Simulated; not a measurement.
## Nudged elastic band run: BH6NO2S

input.yaml

```yaml
crystal:
  periodic: [false, false, false]
  atoms:
    - { symbol: B, position_ang: [-0.179666, -0.30878, 0.165569] }
    - { symbol: O, position_ang: [-0.422034, -0.506657, 1.50297] }
    - { symbol: H, position_ang: [-1.33602, -0.725094, 1.696385] }
    - { symbol: O, position_ang: [1.122555, -0.004674, -0.14604] }
    - { symbol: H, position_ang: [1.269675, 0.123141, -1.08544] }
    - { symbol: "N", position_ang: [-1.196417, -0.4168, -0.819389] }
    - { symbol: H, position_ang: [-2.167167, -0.589087, -0.601615] }
    - { symbol: H, position_ang: [-1.045112, -0.225704, -1.799204] }
    - { symbol: S, position_ang: [0.412411, 2.86058, 1.701204] }
    - { symbol: H, position_ang: [1.257544, 2.157744, 0.917109] }
    - { symbol: H, position_ang: [-0.026369, 1.71173, 2.259251] }
basis:
  gaussian: { orbitals: def2-SVP }
hamiltonian:
  xc: pbe0
  dispersion: d4
neb:
  order_check: false
  images: 9
  f_tol: 0.05
  max_iterations: 47
  final_atoms:
    - { symbol: B, position_ang: [0.12672406, 0.69291418, -0.25866147] }
    - { symbol: O, position_ang: [-0.68471384, -0.54192463, 2.34818294] }
    - { symbol: H, position_ang: [-1.11687923, -0.49845607, 1.48401381] }
    - { symbol: O, position_ang: [1.35248788, 0.11751468, -0.38116528] }
    - { symbol: H, position_ang: [1.33129577, -0.80537491, -0.65088977] }
    - { symbol: "N", position_ang: [-1.09806965, 0.06723016, -0.61495134] }
    - { symbol: H, position_ang: [-1.13264287, -0.79551603, -1.14320542] }
    - { symbol: H, position_ang: [-1.96470347, 0.58738987, -0.65558817] }
    - { symbol: S, position_ang: [0.0379017, 2.39105003, 0.43571365] }
    - { symbol: H, position_ang: [1.35846865, 2.47094864, 0.69607307] }
    - { symbol: H, position_ang: [-0.52046898, 0.39062309, 2.531278] }
  initial_path:
    images:
      - { positions_ang: [[-0.179666, -0.30878, 0.165569], [-0.422034, -0.506657, 1.50297], [-1.33602, -0.725094, 1.696385], [1.122555, -0.004674, -0.14604], [1.269675, 0.123141, -1.08544], [-1.196417, -0.4168, -0.819389], [-2.167167, -0.589087, -0.601615], [-1.045112, -0.225704, -1.799204], [0.412411, 2.86058, 1.701204], [1.257544, 2.157744, 0.917109], [-0.026369, 1.71173, 2.259251]] }
      - { positions_ang: [[-0.13798635, -0.24596017, 0.13511283], [-0.34834132, -0.40186031, 1.55664034], [-1.26230162, -0.6388274, 1.77073619], [1.15418694, 0.00500097, -0.24366213], [1.33985526, -0.08109398, -1.02172824], [-1.2121404, -0.3429293, -0.82016211], [-2.11749697, -0.64853032, -0.63108276], [-1.14066939, -0.02949836, -1.73329208], [0.33428491, 2.70609534, 1.4989851], [1.10840415, 2.15730424, 1.13363316], [-0.02839522, 1.59669829, 2.1456197]] }
      - { positions_ang: [[-0.09630669, -0.18314034, 0.10465665], [-0.27464863, -0.29706363, 1.61031068], [-1.18858324, -0.5525608, 1.84508739], [1.18581889, 0.01467595, -0.34128427], [1.41003553, -0.28532896, -0.95801649], [-1.2278638, -0.26905861, -0.82093522], [-2.06782694, -0.70797363, -0.66055051], [-1.23622678, 0.16670728, -1.66738016], [0.25615881, 2.55161067, 1.29676619], [0.95926429, 2.15686447, 1.35015733], [-0.03042144, 1.48166659, 2.0319884]] }
      - { positions_ang: [[-0.05462704, -0.1203205, 0.07420048], [-0.20095595, -0.19226694, 1.66398102], [-1.11486486, -0.46629419, 1.91943858], [1.21745083, 0.02435092, -0.4389064], [1.48021579, -0.48956393, -0.89430473], [-1.24358719, -0.19518791, -0.82170832], [-2.0181569, -0.76741695, -0.69001827], [-1.33178417, 0.36291292, -1.60146824], [0.17803272, 2.39712601, 1.09454729], [0.81012444, 2.15642471, 1.56668149], [-0.03244766, 1.36663488, 1.9183571]] }
      - { positions_ang: [[-0.01294739, -0.05750067, 0.0437443], [-0.12726327, -0.08747026, 1.71765137], [-1.04114648, -0.38002759, 1.99378978], [1.24908277, 0.03402589, -0.53652853], [1.55039605, -0.69379891, -0.83059297], [-1.25931059, -0.12131722, -0.82248143], [-1.96848687, -0.82686027, -0.71948603], [-1.42734157, 0.55911856, -1.53555632], [0.09990663, 2.24264134, 0.89232838], [0.66098459, 2.15598495, 1.78320565], [-0.03447388, 1.25160317, 1.8047258]] }
      - { positions_ang: [[0.02873226, 0.00531916, 0.01328813], [-0.05357058, 0.01732643, 1.77132171], [-0.9674281, -0.29376099, 2.06814097], [1.28071472, 0.04370087, -0.63415067], [1.62057632, -0.89803389, -0.76688122], [-1.27503399, -0.04744652, -0.82325454], [-1.91881684, -0.88630359, -0.74895378], [-1.52289896, 0.7553242, -1.4696444], [0.02178054, 2.08815668, 0.69010948], [0.51184473, 2.15554518, 1.99972981], [-0.0365001, 1.13657147, 1.6910945]] }
      - { positions_ang: [[0.04833062, 0.14283816, -0.04110179], [-0.17979923, -0.09452378, 1.88669395], [-0.99731833, -0.33470001, 1.95131554], [1.29506935, 0.05846363, -0.58355359], [1.56272021, -0.87950209, -0.74368293], [-1.23964112, -0.02451119, -0.7815939], [-1.76158205, -0.86814607, -0.82780411], [-1.61125986, 0.72173733, -1.30683315], [0.02500477, 2.14873535, 0.63923031], [0.68116952, 2.21862587, 1.73899846], [-0.13329387, 0.98738179, 1.8591312]] }
      - { positions_ang: [[0.06792898, 0.28035717, -0.09549171], [-0.30602789, -0.206374, 2.0020662], [-1.02720855, -0.37563902, 1.83449011], [1.30942398, 0.07322639, -0.53295651], [1.5048641, -0.8609703, -0.72048464], [-1.20424825, -0.00157585, -0.73993326], [-1.60434725, -0.84998856, -0.90665444], [-1.69962076, 0.68815047, -1.14402191], [0.028229, 2.20931402, 0.58835115], [0.8504943, 2.28170657, 1.47826712], [-0.23008765, 0.83819212, 2.0271679]] }
      - { positions_ang: [[0.08752734, 0.41787617, -0.14988163], [-0.43225654, -0.31822421, 2.11743845], [-1.05709878, -0.41657804, 1.71766467], [1.32377861, 0.08798915, -0.48235943], [1.44700799, -0.8424385, -0.69728635], [-1.16885539, 0.02135948, -0.69827262], [-1.44711246, -0.83183105, -0.98550477], [-1.78798167, 0.6545636, -0.98121066], [0.03145323, 2.26989269, 0.53747198], [1.01981908, 2.34478726, 1.21753577], [-0.32688143, 0.68900244, 2.1952046]] }
      - { positions_ang: [[0.1071257, 0.55539518, -0.20427155], [-0.55848519, -0.43007442, 2.23281069], [-1.08698901, -0.45751706, 1.60083924], [1.33813325, 0.10275192, -0.43176236], [1.38915188, -0.8239067, -0.67408806], [-1.13346252, 0.04429482, -0.65661198], [-1.28987767, -0.81367354, -1.0643551], [-1.87634257, 0.62097673, -0.81839942], [0.03467747, 2.33047136, 0.48659282], [1.18914387, 2.40786795, 0.95680442], [-0.42367521, 0.53981277, 2.3632413]] }
      - { positions_ang: [[0.12672406, 0.69291418, -0.25866147], [-0.68471384, -0.54192463, 2.34818294], [-1.11687923, -0.49845607, 1.48401381], [1.35248788, 0.11751468, -0.38116528], [1.33129577, -0.80537491, -0.65088977], [-1.09806965, 0.06723016, -0.61495134], [-1.13264287, -0.79551603, -1.14320542], [-1.96470347, 0.58738987, -0.65558817], [0.0379017, 2.39105003, 0.43571365], [1.35846865, 2.47094864, 0.69607307], [-0.52046898, 0.39062309, 2.531278]] }
```

Command:

```bash
$ dft run input.yaml --threads 2 --pin off --max-ram 3072MiB --backend cpu --events-out ev --progress --plain --runs-dir out
```

Output, in part (warnings, iteration lines, the closing report on the highest movable image, with atoms numbered from 0):

```
NEB end point (image 0): max|allowed force component| = 2.424e-2 eV/Å (the criterion of neb.relax_end_points is 1.000e-2)
NEB end point (image 10): max|allowed force component| = 1.058e-2 eV/Å (the criterion of neb.relax_end_points is 1.000e-2)
NEB iter   1: max|band force component| = 6.355e1 eV/Å  barrier→ = 15.7249 eV  barrier← = 15.2705 eV  Δτ_max = 0.2000 Å  (293 SCF iters)
NEB iter   2: max|band force component| = 1.011e1 eV/Å  barrier→ = 2.9720 eV  barrier← = 2.5176 eV  Δτ_max = 0.2000 Å  (311 SCF iters)
NEB iter   3: max|band force component| = 6.557e0 eV/Å  barrier→ = 2.2118 eV  barrier← = 1.7573 eV  Δτ_max = 0.2000 Å  (270 SCF iters)
NEB iter   4: max|band force component| = 2.796e0 eV/Å  barrier→ = 1.8350 eV  barrier← = 1.3805 eV  Δτ_max = 0.2000 Å  (264 SCF iters)
NEB iter   5: max|band force component| = 1.258e0 eV/Å  barrier→ = 1.6445 eV  barrier← = 1.1900 eV  Δτ_max = 0.1993 Å  (259 SCF iters)
NEB iter   6: max|band force component| = 1.049e0 eV/Å  barrier→ = 1.5586 eV  barrier← = 1.1041 eV  Δτ_max = 0.1997 Å  (259 SCF iters)
NEB iter   7: max|band force component| = 9.358e-1 eV/Å  barrier→ = 1.5341 eV  barrier← = 1.0797 eV  Δτ_max = 0.1913 Å  (259 SCF iters)
NEB iter   8: max|band force component| = 6.896e-1 eV/Å  barrier→ = 1.4828 eV  barrier← = 1.0283 eV  Δτ_max = 0.1996 Å  (269 SCF iters)
NEB iter   9: max|band force component| = 1.216e0 eV/Å  barrier→ = 1.3690 eV  barrier← = 0.9145 eV  Δτ_max = 0.1011 Å  (263 SCF iters)
NEB iter  10: max|band force component| = 8.368e-1 eV/Å  barrier→ = 1.3104 eV  barrier← = 0.8559 eV  Δτ_max = 0.1001 Å  (265 SCF iters)
NEB iter  11: max|band force component| = 7.056e-1 eV/Å  barrier→ = 1.3578 eV  barrier← = 0.9033 eV  Δτ_max = 0.1001 Å  (265 SCF iters)
NEB iter  12: max|band force component| = 8.527e-1 eV/Å  barrier→ = 1.4198 eV  barrier← = 0.9653 eV  Δτ_max = 0.0501 Å  (266 SCF iters)
NEB iter  13: max|band force component| = 5.794e-1 eV/Å  barrier→ = 1.3969 eV  barrier← = 0.9424 eV  CI = image 4  Δτ_max = 0.0996 Å  (260 SCF iters)
NEB iter  14: max|band force component| = 3.169e-1 eV/Å  barrier→ = 1.4036 eV  barrier← = 0.9491 eV  CI = image 4  Δτ_max = 0.1980 Å  (267 SCF iters)
NEB iter  15: max|band force component| = 4.238e-1 eV/Å  barrier→ = 1.4125 eV  barrier← = 0.9580 eV  CI = image 4  Δτ_max = 0.1016 Å  (261 SCF iters)
NEB iter  16: max|band force component| = 4.665e-1 eV/Å  barrier→ = 1.4045 eV  barrier← = 0.9500 eV  CI = image 4  Δτ_max = 0.1027 Å  (263 SCF iters)
NEB iter  17: max|band force component| = 2.900e-1 eV/Å  barrier→ = 1.4003 eV  barrier← = 0.9458 eV  CI = image 4  Δτ_max = 0.1006 Å  (267 SCF iters)
NEB iter  18: max|band force component| = 2.471e-1 eV/Å  barrier→ = 1.3989 eV  barrier← = 0.9444 eV  CI = image 4  Δτ_max = 0.1003 Å  (265 SCF iters)
NEB iter  19: max|band force component| = 3.253e-1 eV/Å  barrier→ = 1.3982 eV  barrier← = 0.9437 eV  CI = image 4  Δτ_max = 0.0498 Å  (257 SCF iters)
NEB iter  20: max|band force component| = 3.819e-1 eV/Å  barrier→ = 1.3981 eV  barrier← = 0.9436 eV  CI = image 4  Δτ_max = 0.0251 Å  (245 SCF iters)
NEB iter  21: max|band force component| = 3.536e-1 eV/Å  barrier→ = 1.3980 eV  barrier← = 0.9435 eV  CI = image 4  Δτ_max = 0.0506 Å  (244 SCF iters)
NEB iter  22: max|band force component| = 2.506e-1 eV/Å  barrier→ = 1.3980 eV  barrier← = 0.9435 eV  CI = image 4  Δτ_max = 0.0999 Å  (238 SCF iters)
NEB iter  23: max|band force component| = 2.456e-1 eV/Å  barrier→ = 1.3979 eV  barrier← = 0.9435 eV  CI = image 4  Δτ_max = 0.0999 Å  (233 SCF iters)
NEB iter  24: max|band force component| = 3.169e-1 eV/Å  barrier→ = 1.3979 eV  barrier← = 0.9434 eV  CI = image 4  Δτ_max = 0.0508 Å  (233 SCF iters)
NEB iter  25: max|band force component| = 3.030e-1 eV/Å  barrier→ = 1.3979 eV  barrier← = 0.9434 eV  CI = image 4  Δτ_max = 0.0503 Å  (237 SCF iters)
NEB iter  26: max|band force component| = 2.437e-1 eV/Å  barrier→ = 1.3979 eV  barrier← = 0.9434 eV  CI = image 4  Δτ_max = 0.0503 Å  (240 SCF iters)
NEB iter  27: max|band force component| = 2.282e-1 eV/Å  barrier→ = 1.3979 eV  barrier← = 0.9434 eV  CI = image 4  Δτ_max = 0.0501 Å  (238 SCF iters)
NEB iter  28: max|band force component| = 2.014e-1 eV/Å  barrier→ = 1.3979 eV  barrier← = 0.9434 eV  CI = image 4  Δτ_max = 0.0502 Å  (231 SCF iters)
NEB iter  29: max|band force component| = 1.782e-1 eV/Å  barrier→ = 1.3979 eV  barrier← = 0.9434 eV  CI = image 4  Δτ_max = 0.0503 Å  (228 SCF iters)
NEB iter  30: max|band force component| = 1.450e-1 eV/Å  barrier→ = 1.3979 eV  barrier← = 0.9434 eV  CI = image 4  Δτ_max = 0.0500 Å  (239 SCF iters)
NEB iter  31: max|band force component| = 1.765e-1 eV/Å  barrier→ = 1.3979 eV  barrier← = 0.9434 eV  CI = image 4  Δτ_max = 0.0252 Å  (234 SCF iters)
NEB iter  32: max|band force component| = 1.248e-1 eV/Å  barrier→ = 1.3979 eV  barrier← = 0.9434 eV  CI = image 4  Δτ_max = 0.0250 Å  (230 SCF iters)
NEB iter  33: max|band force component| = 1.098e-1 eV/Å  barrier→ = 1.3979 eV  barrier← = 0.9434 eV  CI = image 4  Δτ_max = 0.0250 Å  (238 SCF iters)
NEB iter  34: max|band force component| = 1.271e-1 eV/Å  barrier→ = 1.3979 eV  barrier← = 0.9434 eV  CI = image 4  Δτ_max = 0.0125 Å  (239 SCF iters)
NEB iter  35: max|band force component| = 1.103e-1 eV/Å  barrier→ = 1.3979 eV  barrier← = 0.9434 eV  CI = image 4  Δτ_max = 0.0125 Å  (230 SCF iters)
NEB iter  36: max|band force component| = 6.154e-2 eV/Å  barrier→ = 1.3979 eV  barrier← = 0.9434 eV  CI = image 4  Δτ_max = 0.0125 Å  (232 SCF iters)
NEB iter  37: max|band force component| = 3.216e-2 eV/Å  barrier→ = 1.3979 eV  barrier← = 0.9434 eV  CI = image 4  Δτ_max = 0.0000 Å  (480 SCF iters)
Total energy: -17177.27549454 eV, -631.2532312487 hartree
Atom 0 at    -0.034158     0.215263     0.157239 Å, force     0.000734    -0.001003     0.001362 eV/Å
Atom 1 at    -0.213657    -0.300000     1.604633 Å, force    -0.000496     0.002497    -0.001670 eV/Å
Atom 2 at    -1.027463    -0.812111     1.703709 Å, force     0.000252    -0.000483     0.000161 eV/Å
Atom 3 at     1.273840     0.178734    -0.293128 Å, force    -0.000485    -0.001071     0.001217 eV/Å
Atom 4 at     1.444632    -0.635870    -0.776459 Å, force    -0.000277     0.000783    -0.000888 eV/Å
Atom 5 at    -1.129810    -0.190408    -0.691582 Å, force     0.000531    -0.000285    -0.000146 eV/Å
Atom 6 at    -2.082375    -0.067150    -0.368037 Å, force     0.000099     0.000024     0.000063 eV/Å
Atom 7 at    -1.062662     0.116236    -1.655999 Å, force    -0.000458     0.000085    -0.000059 eV/Å
Atom 8 at    -0.235980     2.275158     1.011828 Å, force    -0.000007     0.000387    -0.000083 eV/Å
Atom 9 at     1.087728     2.417662     1.234259 Å, force     0.000042     0.000006     0.000077 eV/Å
Atom 10 at    -0.330696     0.878886     1.864337 Å, force     0.000065    -0.000941    -0.000034 eV/Å
Dipole moment:    -0.384048    -0.490387    -0.059317 e Å
```

It converged. The profile has 2 maxima (images 4, 8) with wells between them (image 6): this band takes more than one step, which may be the mechanism or a detour left from its start path. A vibrational analysis at the climbing image gives one clearly imaginary mode, 1027i cm⁻¹: a first-order saddle point. The orbitals stay closed-shell, which can raise the energy where a bond breaks towards radicals; this wasn't checked here.

Final band (atoms are numbered from 1 in the order of the input):

```tsv
image	path coordinate (Å)	energy (kcal/mol)	B1–O2 (Å)	S9–H11 (Å)	B1–S9 (Å)
0	0.00	0.0	1.37	1.35	3.57
1	0.66	0.2	1.38	1.35	3.47
2	1.32	2.1	1.38	1.35	3.26
3	1.98	11.4	1.40	1.37	2.83
4	2.64	32.2	1.55	1.64	2.24
5	3.85	14.7	2.60	2.28	1.86
6	5.05	11.9	3.24	2.48	1.85
7	6.26	14.4	3.18	2.46	1.85
8	7.45	22.7	2.94	2.68	1.83
9	8.65	14.4	2.99	2.76	1.84
10	9.85	10.5	3.00	2.95	1.84
```

Time of the run: 12 min on 2 threads of Arm Neoverse V2, with other jobs on the host, peak memory 0.23 GiB.
